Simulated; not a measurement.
A set of 12 reactions (redistribution), with CCSD(T)/CBS values in kJ/mol:

```tsv
reaction	ΔE
`C[O][V](=[O])([OH])[OH]` + `NC#C[SiH3]` → `[NH2][V](=[O])([OH])[OH]` + `COC#C[SiH3]`	90.7
`C[Si](S)(Cl)Cl` + `CS[SiH2]BCl` → `S[Si](Cl)(Cl)Cl` + `CB[SiH2]SC`	10.7
`[OH][Al]([OH])[OH]` + `CCC[SiH2]O` → `C[CH2][Al]([OH])[OH]` + `OC[SiH2]O`	213.0
`[NH2][AlH][SiH](F)[SiH3]` + `[AlH2][CH2]Cl` → `[NH2][AlH][Cl]` + `F[SiH]([SiH3])[CH2][AlH2]`	-273.8
`[OH][Hf]([Cl])([Cl])[Cl]` + `CO[Si](F)(F)SC` → `[OH][Hf]([F])([Cl])[Cl]` + `CO[Si](F)(Cl)SC`	36.9
`CO[SiH](F)S` + `O[SiH]([AlH2])S` → `F[SiH]([AlH2])S` + `CO[SiH](O)S`	5.2
`[SiH3][SiH2][O][SnH3]` + `C[SiH]1[CH2][AlH]1` → `[SiH3][SiH2][SiH]1[CH2][AlH]1` + `C[O][SnH3]`	174.5
`O=C[SiH](O)Cl` + `O[SiH](F)[SeH]` → `O[Si@H](Cl)[Si@@H](O)F` + `O=C[SeH]`	77.7
`CCOBS` + `CB(O)[SiH3]` → `CCOBO` + `CB([SiH3])S`	-21.9
`[SiH3][GeH2][SH]` + `CBCC` → `C[CH2][GeH2][SiH3]` + `CBS`	-36.6
`C=C[Si](N)(N)Cl` + `[NH]=[Ta]([NH2])([OH])[OH]` → `C=C[Si](N)(O)Cl` + `[NH]=[Ta]([NH2])([NH2])[OH]`	14.4
`CCOBS` + `[F][Al]1[SiH2]C[SiH2]1` → `CCOBF` + `[SH][Al]1[SiH2]C[SiH2]1`	-9.3
```

Calculated with an electronic-structure code (gas phase, PBE0-D4/def2-TZVP geometries, no zero-point term in ΔE). CCSD(T)/CBS is the MP2 limit (def2-TZVPP, def2-QZVPP) plus CCSD(T) − MP2 in def2-TZVPP, frozen cores. DFT in def2-TZVPP. B3LYP here is the variant with VWN-RPA as its local correlation; programs differ in this. Elements past krypton have def2 core potentials. For Ge, Hf, Se, Sn, Ta, V outer-core shells are correlated without core-valence functions, which leaves a few kJ/mol of doubt a bond. Scalar relativity is left out up to krypton. One conformer a species, not always the lowest. Close contacts that the SMILES don't draw, and that count in the energies: S···Al 2.49 Å in `O[SiH]([AlH2])S`; S···Al 2.53 Å in `F[SiH]([AlH2])S`.

Q: Give the mean, mean absolute and largest difference (level minus CCSD(T)/CBS, kJ/mol) for: r2SCAN-D4, B3LYP-D4, ωB97M-V, r2SCAN, PBE0, HF/def2-TZVPP, MP2/def2-TZVPP, SCS-MP2/def2-TZVPP, CCSD/def2-TZVPP, CCSD(T)/def2-TZVPP, HF/def2-QZVPP, HF/CBS(def2), MP2/CBS(def2), CCSD/CBS(def2). (Estimate.)

A: The calculation gave: 
| level | mean | mean absolute | largest |
| --- | --- | --- | --- |
| r2SCAN-D4 | -3.2 | 5.5 | -18.4 |
| B3LYP-D4 | -1.5 | 5.5 | -17.0 |
| ωB97M-V | -1.2 | 3.7 | -8.5 |
| r2SCAN | -3.0 | 5.4 | -18.0 |
| PBE0 | -3.2 | 7.3 | -16.8 |
| HF/def2-TZVPP | 4.8 | 8.1 | 18.9 |
| MP2/def2-TZVPP | 0.1 | 3.4 | -13.5 |
| SCS-MP2/def2-TZVPP | 1.0 | 1.8 | 8.4 |
| CCSD/def2-TZVPP | 0.5 | 1.8 | -3.8 |
| CCSD(T)/def2-TZVPP | -0.5 | 1.8 | 3.7 |
| HF/def2-QZVPP | 5.4 | 8.4 | 21.4 |
| HF/CBS(def2) | 5.4 | 8.5 | 21.7 |
| MP2/CBS(def2) | 0.7 | 4.2 | -14.6 |
| CCSD/CBS(def2) | 1.1 | 1.8 | 4.4 |

The largest T1 diagnostic in the set is 0.033, for `[NH2][V](=[O])([OH])[OH]` (customary mark 0.02).

CCSD(T)/CBS is a level of theory with its own doubt, and the functionals carry their triple-zeta basis error, so these figures describe this set and don't rank the functionals.

Wall-clock times of runs on species here (5 to 15 atoms): PBE0-D4/def2-TZVPP single point (47 runs), 1.1 to 6 s each on 2 to 4 threads, plus one NVIDIA H100 GPU for 6 of the runs; r2SCAN-D4/def2-TZVPP single point (47 runs), 1.8 to 10 s each on 2 to 4 threads, plus one NVIDIA H100 GPU for 6 of the runs; wB97M-V/def2-TZVPP single point (47 runs), 3.3 to 23 s each on 2 to 4 threads, plus one NVIDIA H100 GPU for 6 of the runs; MP2/def2-QZVPP single point (45 runs), 4.1 to 40 s each on 2 to 4 threads, plus one NVIDIA H100 GPU for 5 of the runs; CCSD(T)/def2-QZVPP single point (2 runs), 8.5 s to 3.7 min each on one NVIDIA H100 GPU, with 2 to 3 threads; PBE0-D4/def2-TZVP vibrational analysis (31 runs), 23 s to 4.7 min each on 2 to 4 threads, plus one NVIDIA H100 GPU for one of the runs. They ran on various AMD EPYC, Arm Neoverse and Intel Xeon processors (where recorded). Some hosts and some GPUs were shared, so the times are rough. The program was a development build.
